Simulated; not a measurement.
Program: an electronic-structure code. Geometries: PBE0-D4/def2-TZVP. ΔE: electronic, gas phase. CCSD(T)/CBS is the MP2 limit (def2-TZVPP, def2-QZVPP) plus CCSD(T) − MP2 in def2-TZVPP, frozen cores. This one scheme is used for every species. DFT in def2-TZVPP. Each species was taken in one conformer, which may not be the lowest.

Consider the hydrogenolysis of the Si–N bond: `BC[SiH](N)Cl` + H₂ → `BC[SiH2]Cl` + NH₃.

Q: Is it downhill or uphill in electronic energy at CCSD(T)/CBS, and by how much? (An estimate is asked.)

A: Computed: Uphill: ΔE = +46.5 kJ/mol.

Q: What do these levels give: PBE-D4, r2SCAN-D4, ωB97X-V, B2PLYP, PBE0, HF/def2-QZVPP? (An estimate is asked.)

A: the program gave: PBE-D4 44.8, r2SCAN-D4 50.0, ωB97X-V 45.2, B2PLYP 42.4, PBE0 37.8, HF/def2-QZVPP 30.4 kJ/mol.

Largest T1 diagnostic among the species: 0.010.

The D4 term adds +10.7 kJ/mol with B3LYP and +5.9 kJ/mol with PBE0; it sums over pairs of atoms, weighted by their polarisabilities, and B3LYP, whose exchange is more repulsive, gets the larger term. In def2-TZVPP, CCSD(T) changes the Hartree–Fock value by +14.0 kJ/mol (the triples alone add +3.5 kJ/mol) and MP2 changes it by +21.4 kJ/mol.

B3LYP here is the variant with VWN-RPA as its local correlation; programs differ in this.

Wall-clock times of runs on species here (2 to 12 atoms): PBE0-D4/def2-TZVPP single point (4 runs), 0.05 to 4.5 s each; CCSD(T)/def2-TZVPP single point (4 runs), 0.1 s to 2.8 min each. They ran on 2 to 4 threads of various AMD EPYC and Arm Neoverse processors (where recorded). Some hosts were shared with other jobs. The program was a development build.
